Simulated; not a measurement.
Reactions of `[SiH3]CC1[SiH2][SiH2]1`.

Gas-phase electronic energies from the program, PBE0-D4/def2-TZVP geometries. CCSD(T)/CBS is the MP2 limit (def2-TZVPP, def2-QZVPP) plus CCSD(T) − MP2 in def2-TZVPP, frozen cores. This one scheme is used for every species. DFT in def2-TZVPP. One conformer a species, not always the lowest. Close contacts that the SMILES don't draw, and that count in the energies: H···Si 1.61 Å in `ClC1[SiH2][SiH2]1`.

```csv
reaction,HF/CBS(def2) (eV),B2PLYP (eV),MP2/CBS(def2) (eV)
`[SiH3]CC1[SiH2][SiH2]1` + HCl → `ClC1[SiH2][SiH2]1` + `C[SiH3]`,0.61,0.52,0.65
`[SiH3]CC1[SiH2][SiH2]1` + `OCF` → `FCOC[SiH3]` + `C1[SiH2][SiH2]1`,0.35,0.42,0.60
`[SiH3]CC1[SiH2][SiH2]1` + H₂ → `CC1[SiH2][SiH2]1` + SiH₄,-0.59,-0.37,-0.19
`[SiH3]CC1[SiH2][SiH2]1` → `CC1[SiH2][SiH2]1` + `[SiH2]`,2.12,2.30,2.60
```

(1) Give the CCSD(T)/CBS values in the same order. (Estimate.)

Largest T1 diagnostic: 0.015, for `ClC1[SiH2][SiH2]1`.

## Answers

(1) The calculation gave: 0.60, 0.51, -0.27, 2.39 eV.

Wall times of runs on species here: MP2/def2-QZVPP single point (6 runs), 3.3 to 44 s each. They ran on 2 to 4 threads of various AMD EPYC and Arm Neoverse processors (where recorded), plus one NVIDIA H100 GPU for one of the runs. Some shared hosts and GPUs; development build.
